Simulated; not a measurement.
Born–Oppenheimer molecular dynamics of Cl2FGeH (5 atoms, charge 0, multiplicity 1). It starts from a relaxed structure.

The calculation used an electronic-structure code, RKS B3LYP-D4/def2-SVP.

| Item | Value |
| --- | --- |
| ensemble | NVT, Langevin thermostat |
| time step | 0.25 fs |
| steps asked | 300 |
| set temperature | 1000 K |
| friction | 0.02 /fs |
| temperature schedule | 75 steps to 1000 K, then 225 steps to 250 K |
| seed | 973330 |

First frame:

```xyz
5
Properties=species:S:1:pos:R:3
Ge 0.026 0.044 0.029
H -0.002 -0.004 1.556
Cl 2.026 0.002 -0.743
Cl -1.010 1.755 -0.744
F -0.783 -1.358 -0.587
```

Question: What does the run give?

Answer: The run went to its last step.

```yaml
steps_done: 300
time_covered: 75 fs
mean_temperature_over_the_second_half: 454 K
spread_of_the_potential_energy_over_the_second_half: 16.2 meV per atom
mean_potential_energy_of_the_second_half_above_the_start: 52.0 meV per atom
```

The schedule's set-point averaged 500 K over the second half and the system 454 K. A run of 0.075 ps of so small a system gives no equilibrium averages.

Question: What happens to the structure?

Answer: The same pairs are bonded in the first frame and the last. Pairs count as bonded within 1.25 times the sum of covalent radii (0.12 Å more for H–H). Another seed would give other details.

Question: How do temperature and energy run in time?

Answer: 
```json
{"time (fs)": "0.0", "T (K)": "800", "potential energy less start (eV)": "0.000"}
{"time (fs)": "6.2", "T (K)": "970", "potential energy less start (eV)": "0.147"}
{"time (fs)": "12.5", "T (K)": "519", "potential energy less start (eV)": "0.234"}
{"time (fs)": "18.8", "T (K)": "904", "potential energy less start (eV)": "0.079"}
{"time (fs)": "25.0", "T (K)": "528", "potential energy less start (eV)": "0.199"}
{"time (fs)": "31.2", "T (K)": "462", "potential energy less start (eV)": "0.270"}
{"time (fs)": "37.5", "T (K)": "534", "potential energy less start (eV)": "0.164"}
{"time (fs)": "43.8", "T (K)": "545", "potential energy less start (eV)": "0.154"}
{"time (fs)": "50.0", "T (K)": "508", "potential energy less start (eV)": "0.267"}
{"time (fs)": "56.2", "T (K)": "367", "potential energy less start (eV)": "0.357"}
{"time (fs)": "62.5", "T (K)": "493", "potential energy less start (eV)": "0.259"}
{"time (fs)": "68.8", "T (K)": "383", "potential energy less start (eV)": "0.290"}
{"time (fs)": "75.0", "T (K)": "366", "potential energy less start (eV)": "0.327"}
```

The run took 16 min on 1 thread of Arm Neoverse V2, with other jobs on the host, peak memory 0.18 GiB.
